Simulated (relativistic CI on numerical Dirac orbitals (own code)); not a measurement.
**Electric-dipole lines of Cm⁸⁸⁺**

Computed by Dirac-Coulomb-Breit CI, orbitals from a KLI potential per configuration, model QED (radiative potential, 1s self-energy scaled to tabulated hydrogen-like ionisation energies), unscaled Slater integrals (own radial code, finite nucleus).

Configuration list (outside the closed core 1s2): 2s²2p⁴, 2s2p⁵, 2p⁶, 2s²2p³3s, 2s²2p³3p, 2p⁵3s, 2s²2p³3d, 2p⁵3p, 2p⁵3d, 2s2p⁴3s, 2s2p⁴3p, 2s2p⁴3d, 2s²2p³4s, 2s²2p³4p, 2s²2p³4d, 2s²2p³4f. Levels of other configurations are missing.

```
λ vac (Å)               Lower                Upper   A (s⁻¹)  E lower (10³ cm⁻¹)  E upper (10³ cm⁻¹)
   0.5685      2s²2p⁴ ³P2 [1]  2s²2p³4d ³D°3 [117]  2.55e+15                   0              175886
   0.5863      2s²2p⁴ ¹D2 [4]  2s²2p³3d ³F°3 [180]  4.33e+15               39521              210096
   0.5881      2s²2p⁴ ³P2 [1]   2s²2p³3d ³P°1 [72]  5.60e+15                   0              170047
   0.5883      2s²2p⁴ ³P2 [1]   2s²2p³3d ³D°2 [71]  5.42e+15                   0              169986
   0.5883      2s²2p⁴ ¹S0 [2]   2s²2p³3d ³D°1 [74]  5.69e+15                 740              170714
   0.5884      2s²2p⁴ ³P2 [1]   2s²2p³3d ³F°3 [70]  4.95e+15                   0              169942
   0.6199      2s²2p⁴ ³P2 [1]    2s2p⁴3p ³D°3 [44]  1.66e+15                   0              161325
   0.7479      2s²2p⁴ ³P1 [3]   2s²2p³3d ³P°2 [88]  2.63e+15               39391              173097
   0.7484      2s²2p⁴ ¹D2 [4]   2s²2p³3d ³F°3 [89]  3.02e+15               39521              173132
   0.7487      2s²2p⁴ ³P0 [7]  2s²2p³3d ¹P°1 [193]  8.59e+15               79404              212976
   0.7489      2s2p⁵ ³P°2 [5]    2s2p⁴3d ³D3 [135]  3.71e+15               44464              177990
   0.7505      2s²2p⁴ ³P1 [3]   2s²2p³3d ³S°1 [82]  3.96e+15               39391              172638
   0.7506      2s²2p⁴ ¹D2 [4]    2s2p⁴3p ³D°3 [86]  1.89e+15               39521              172747
   0.7508      2s²2p⁴ ¹D2 [4]   2s²2p³3d ¹D°2 [85]  5.71e+15               39521              172705
   0.7509      2s²2p⁴ ³P1 [3]   2s²2p³3d ³D°2 [81]  5.34e+15               39391              172558
   0.7511      2s²2p⁴ ¹D2 [4]   2s²2p³3d ¹F°3 [83]  3.38e+15               39521              172653
   0.7514      2s²2p⁴ ³P2 [1]   2s²2p³3d ³D°3 [25]  6.92e+15                   0              133089
   0.7523      2s²2p⁴ ³P2 [1]   2s²2p³3d ³D°2 [24]  3.07e+15                   0              132931
   0.7531      2s2p⁵ ¹P°1 [6]    2s2p⁴3d ¹D2 [138]  6.69e+15               45481              178269
   0.7540      2s2p⁵ ¹P°1 [6]    2s2p⁴3d ¹P1 [137]  4.67e+15               45481              178106
   0.7542      2s2p⁵ ³P°2 [5]    2s2p⁴3d ³P2 [132]  5.62e+15               44464              177057
   0.7546      2s²2p⁴ ¹S0 [2]   2s²2p³3d ¹P°1 [26]  4.30e+15                 740              133256
   0.7550      2s2p⁵ ³P°2 [5]    2s2p⁴3d ³D3 [130]  4.14e+15               44464              176922
   2.1346   2s²2p³3p ³D3 [15]  2s²2p³4d ³F°4 [115]  4.37e+14              128932              175779
   2.1814  2s²2p³3d ³D°2 [19]   2s²2p³4f ³F3 [120]  7.69e+14              130259              176102
   2.1865  2s²2p³3d ³D°1 [21]   2s²2p³4f ³F2 [121]  6.37e+14              130392              176127
   2.1866  2s²2p³3d ³F°3 [20]   2s²2p³4f ³G4 [119]  8.76e+14              130337              176070
   2.2809  2s²2p³3d ³F°4 [23]   2s²2p³4f ³G5 [128]  7.98e+14              132795              176637
   2.2937  2s²2p³3d ³D°2 [24]   2s²2p³4f ³F3 [125]  5.96e+14              132931              176529
   2.3001  2s²2p³3d ³D°3 [25]    2s2p⁴3d ³F4 [126]  5.08e+14              133089              176566
```

Terms are leading LS components. Brackets give the number of a level in order of energy, since labels repeat. The list gives strong lines, with weight on those to low levels, without lines whose two gauges differ by over a factor of 2.5, among the lowest 200 of 342 levels, so that lines to higher ones, which can be the strongest, are missing. Levels whose partners in the same complex of configurations lie outside the list can be far off, and so can their lines. Rates are taken at the computed energies, electric ones in the length gauge.

At this charge energies of transitions that change n are usually good to better than 1 %, and those within a shell (Δn = 0) to a few per cent.

LS names give the leading component of a level, which can be under half, so a name can repeat, a term be missing and a line seem to break the LS rules.

The run behind this took 1.7 s (wall time) on one thread (processor not recorded).
